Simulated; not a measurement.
All-electron atom: Ac V in [Hg] 6p4 6d1 (not the ground configuration).

All-electron calculation, scalar-relativistic Kohn-Sham, PBE, spin-polarised, spherical densities, finite nucleus; open shells are filled with parallel spins first (spin-orbit coupling, left out, can overturn this in heavy ions); Fermi nuclear charge, rms radius 5.6697 fm. Program: a radial shooting solver on a logarithmic mesh with Libxc functionals.

Energy parts (hartree):
part                       energy
total                 -25687.7269
kinetic                29786.6769
electron-nucleus      -64545.6277
Hartree                 9514.7114
exchange-correlation    -443.4876

Orbitals (lengths in bohr, moments of r in powers of bohr; <r^-3> diverges for s and p1/2; r(90%) holds 90 % of the orbital's charge):
| orbital | occ. | eigenvalue (hartree) | r(90%) | <r^-3> | <r> | <r^4> |
|---|---|---|---|---|---|---|
| 1s up | 1 | -3933.215 | 0.0264 | - | 0.01433 | 2.334e-07 |
| 1s down | 1 | -3933.212 | 0.0264 | - | 0.01433 | 2.334e-07 |
| 2s up | 1 | -727.3416 | 0.0939 | - | 0.06021 | 0.00003248 |
| 2s down | 1 | -727.3394 | 0.0939 | - | 0.06021 | 0.00003248 |
| 2p up | 3 | -611.4006 | 0.0909 | 41300 | 0.05562 | 0.00002864 |
| 2p down | 3 | -611.3976 | 0.0909 | 41300 | 0.05562 | 0.00002864 |
| 3s up | 1 | -182.4419 | 0.228 | - | 0.1553 | 0.001149 |
| 3s down | 1 | -182.4398 | 0.228 | - | 0.1553 | 0.001149 |
| 3p up | 3 | -149.9521 | 0.238 | 9889 | 0.1588 | 0.001339 |
| 3p down | 3 | -149.9497 | 0.238 | 9889 | 0.1588 | 0.001339 |
| 3d up | 5 | -120.2234 | 0.223 | 1131 | 0.1442 | 0.001031 |
| 3d down | 5 | -120.2209 | 0.223 | 1131 | 0.1442 | 0.001031 |
| 4s up | 1 | -46.38315 | 0.483 | - | 0.3378 | 0.02372 |
| 4s down | 1 | -46.37946 | 0.483 | - | 0.3378 | 0.02372 |
| 4p up | 3 | -35.74972 | 0.524 | 2551 | 0.3625 | 0.03251 |
| 4p down | 3 | -35.74592 | 0.524 | 2551 | 0.3625 | 0.03250 |
| 4d up | 5 | -24.52804 | 0.559 | 263.8 | 0.3773 | 0.04155 |
| 4d down | 5 | -24.52376 | 0.559 | 263.8 | 0.3773 | 0.04153 |
| 4f up | 7 | -12.45578 | 0.590 | 57.70 | 0.3787 | 0.05178 |
| 4f down | 7 | -12.45116 | 0.590 | 57.71 | 0.3786 | 0.05174 |
| 5s up | 1 | -11.03869 | 1.01 | - | 0.7140 | 0.4563 |
| 5s down | 1 | -11.02798 | 1.01 | - | 0.7140 | 0.4560 |
| 5p up | 3 | -7.82664 | 1.15 | 572.1 | 0.8039 | 0.7545 |
| 5p down | 3 | -7.81630 | 1.14 | 572.1 | 0.8035 | 0.7510 |
| 5d up | 5 | -4.32796 | 1.40 | 46.82 | 0.9577 | 1.653 |
| 5d down | 5 | -4.31223 | 1.39 | 47.09 | 0.9540 | 1.615 |
| 6s up | 1 | -2.82625 | 2.21 | - | 1.564 | 10.38 |
| 6s down | 1 | -2.75457 | 2.19 | - | 1.552 | 10.13 |
| 6p up | 3 | -2.02575 | 2.63 | 102.3 | 1.855 | 20.79 |
| 6p down | 1 | -1.93834 | 2.64 | 104.5 | 1.853 | 20.95 |
| 6d up | 1 | -1.19271 | 3.54 | 6.800 | 2.465 | 67.15 |
| 6d down | 0 | -1.11228 | 3.61 | 6.406 | 2.510 | 72.61 |

The highest occupied level is 6d up at -32.455 eV. Spin moment in Bohr magnetons: 3.

Cost: the run behind this took 0.34 s (wall time) on one thread (processor not recorded).
